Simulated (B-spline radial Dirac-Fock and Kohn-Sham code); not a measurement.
**Subshell cross sections of At³⁺, photon energy Al Kα (taken as 1486.9 eV)**

System: At³⁺, configuration [Xe] 4f14 5d10 6s2 6p2.

Input file task.json (cfg lists n, l and occupation; rrms is the nuclear radius in fm):

```json
{"items": [{
  "Z": 85,
  "q": 3,
  "cfg": [[1, 0, 2], [2, 0, 2], [2, 1, 6], [3, 0, 2], [3, 1, 6], [3, 2, 10], [4, 0, 2], [4, 1, 6], [4, 2, 10], [4, 3, 14], [5, 0, 2], [5, 1, 6], [5, 2, 10], [6, 0, 2], [6, 1, 2]],
  "A": 210,
  "rrms": 5.5391,
  "do": ["binding", "quiet", "photo", "scan"],
  "hv": [40.81, 64.9, 200, 894.0, 1000, 1486.9, 2230.0, 5414.7, 12000, 12300.0, 14700.0, 17479.3, 19300.0, 25800.0, 30000, 49200.0]
}]}
```

Command: `python xray_run.py task.json out`

Model: independent-particle photoionisation in a Dirac-Hartree-Slater potential with a Latter tail, all multipoles, thresholds from Dirac-Fock ΔSCF. Program: a B-spline atomic structure program. The asymmetry parameter β is from the dipole term alone. Kinetic energies are from the vacuum level. Open shells are spread statistically over j, without multiplet splitting.

The last column is dσ/dΩ = σ/(4π) · [1 + β P₂(cos θ)] at θ = 0° from the polarisation vector of linearly polarised light.

```
  subshell  electrons  binding (eV)  kinetic (eV)  σ (kb)     β  dσ/dΩ (kb/sr)
   N1 (4s)          2        1085.5         401.4    28.2  1.72           6.09
N2 (4p1/2)          2         945.3         541.6    28.5  1.10           4.76
N3 (4p3/2)          4         798.1         688.8    95.8  1.16           16.5
N4 (4d3/2)          4         571.1         915.8     134  0.92           20.5
N5 (4d5/2)          6         543.7         943.2     199  1.11           33.4
N6 (4f5/2)          6         245.6        1241.3     174  1.00           27.8
N7 (4f7/2)          8         239.3        1247.6     222  1.01           35.5
   O1 (5s)          2         238.4        1248.5    8.42  1.80           1.87
O2 (5p1/2)          2         186.4        1300.5    8.02  1.53           1.62
O3 (5p3/2)          4         156.7        1330.2    21.9  1.46           4.29
O4 (5d3/2)          4         79.76        1407.1    20.5  1.19           3.58
O5 (5d5/2)          6         75.82        1411.1    29.5  1.32           5.45
   P1 (6s)          2         51.31        1435.6    1.59  1.81          0.354
P2 (6p1/2)       0.67         39.49        1447.4   0.433  1.58         0.0887
P3 (6p3/2)       1.33         35.26        1451.6    1.14  1.50          0.227
```

Branching ratios of the spin-orbit partners (statistical value in brackets): 4p 3.36 (2.00), 4d 1.48 (1.50), 4f 1.27 (1.33), 5p 2.73 (2.00), 5d 1.44 (1.50), 6p 2.63 (2.00).

Values without a named source are computed, but for edge energies of neutral atoms, which are taken from tables.
